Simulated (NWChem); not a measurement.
```
            SMILES  formula  geometry optimised at
-  ---------------  -------  ---------------------
A  [OH2]->[Ag][Cl]  AgH2OCl          PBE0/def2-SVP
B   [F][Ag]<-[OH2]   AgH2OF          PBE0/def2-SVP
C  [OH2]->[Ag][Br]  AgH2OBr          PBE0/def2-SVP
D   [OH2]->[Ag][I]   AgH2OI          PBE0/def2-SVP
```

Question: Rank by lowest singlet excitation energy, lowest first, as NWChem gives it at B3LYP/def2-SVPD, TDA; def2 core potentials past Kr.

Answer: D (3.18 eV), C (3.53 eV), A (3.82 eV), B (4.23 eV)
